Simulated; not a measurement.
Polarisability of the francium ion Fr+, [Rn], at imaginary frequency. Method: scalar-relativistic Kohn-Sham, LB94 model potential, spin-polarised, spherical densities, finite nucleus; Fermi nuclear charge, rms radius 5.6951 fm; computed with a radial shooting solver on a logarithmic mesh with Libxc functionals. Response by self-consistent Sternheimer equations with the Hartree and adiabatic LDA kernel, the relativistic mass of each level held fixed and spin-orbit coupling left out.

w (hartree),alpha1(iw) (bohr^3),alpha2(iw) (bohr^5)
0.00266,19.90,118.2
0.0143,19.88,118.2
0.0360,19.83,117.9
0.0697,19.64,117.1
0.118,19.18,115.1
0.186,18.23,110.7
0.280,16.54,102.6
0.413,13.96,89.27
0.605,10.71,70.78
0.892,7.363,49.67
1.35,4.552,30.18
2.12,2.545,15.56
3.59,1.242,6.582
6.94,0.4638,2.082
17.5,0.1074,0.3719

Static values: alpha1 = 19.90 bohr^3 (2.948 angstrom^3; uncoupled 33.94), alpha2 = 118.2 bohr^5, alpha3 = 1447 bohr^7. C6 = 203.5, C8 = 6357, triple-dipole C9 = 2887 atomic units. One-pole (London) frequency 4 C6 / (3 alpha1^2) = 0.686 hartree, against 0.835 for minus the highest occupied eigenvalue.

The calculation behind this took 5.6 s on one thread (processor not recorded).
